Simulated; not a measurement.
Basis-set extrapolation for C6H13N (`NC1CCCCC1`) (PBE0-D4/def2-TZVP geometry, frozen core, the Gaussian-basis code of the program). Multiplicity 1, RHF reference.

|  | def2-TZVPP | def2-QZVPP |
| --- | --- | --- |
| HF | -289.338381 | -289.351806 |
| MP2 correlation | -1.253461 | -1.332667 |
| CCSD(T) correlation | -1.370743 | not run |

Energies in hartree. Use E(X) = E(∞) + A·exp(−7.88·√X) for Hartree–Fock and E(X) = E(∞) + B·X^(−2.97) for correlation, with X = 3 and 4, and add CCSD(T) minus MP2 of the smaller set to the MP2 limit.

Question: What is the CCSD(T) energy at the basis-set limit?

Answer: HF limit: -289.351806 + (-0.013425) × 0.13774 = -289.35366. MP2 limit: -1.332667 + (-0.079206) × 0.74074 = -1.39134. Higher-order term: -1.370743 − (-1.253461) = -0.11728. Total: -290.86228 hartree, 402.1 kJ/mol below CCSD(T)/def2-TZVPP.

Wall-clock time of a run on this molecule: CCSD(T)/def2-TZVPP single point, 25 s. It ran on one NVIDIA H100 GPU, with 2 threads of AMD EPYC 7R13. Shared host and GPU; development build.
